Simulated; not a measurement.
Values are calculated unless marked as measured or tabulated.
All-electron atom: Cf77+ in [Ar] 3d3.

Code: a radial shooting solver on a logarithmic mesh with Libxc functionals. Model: Dirac Kohn-Sham, PBE, spin-unpolarised, spherical densities, point nucleus; open shells are shared between the two j in proportion to 2j + 1.

Energy parts (Ry):
part                        energy
total                  -52078.8526
kinetic                 69731.5089
electron-nucleus      -126572.5286
Hartree                  5347.7518
exchange-correlation     -585.5847

Orbitals (lengths in bohr, moments of r in powers of bohr; <r^-3> diverges for s and p1/2):
| orbital | occ. | eigenvalue (Ry) | <r^-3> |
|---|---|---|---|
| 1s1/2 | 2 | -10438.46 | - |
| 2s1/2 | 2 | -2375.228 | - |
| 2p1/2 | 2 | -2313.929 | - |
| 2p3/2 | 4 | -1921.679 | 45250 |
| 3s1/2 | 2 | -911.7276 | - |
| 3p1/2 | 2 | -887.5962 | - |
| 3p3/2 | 4 | -785.1161 | 13070 |
| 3d3/2 | 1.2 | -753.8599 | 2383 |
| 3d5/2 | 1.8 | -732.7986 | 1767 |

The highest occupied level is 3d5/2 at -9970.2 eV. The density falls to 0.001 e/bohr^3 at r = 0.45 bohr. For comparison, the ionisation energy in NIST's Atomic Spectra Database is 10330 eV (theoretical). In exact Kohn-Sham theory the highest level is minus the ionisation energy, but local and semilocal functionals leave it too shallow, through self-interaction and a potential that decays too fast; potentials with the right tail come closer. Summed over all electrons, <r^2> = 0.2295 bohr^2, which gives a Langevin (diamagnetic) susceptibility term of -0.182 x 10^-6 cm^3/mol.

Beside tabulated values, note that spin-unpolarised runs miss the spin-polarisation part of the exchange energy of open shells.

Timing: the calculation behind this took 0.07 s on one thread (processor not recorded).
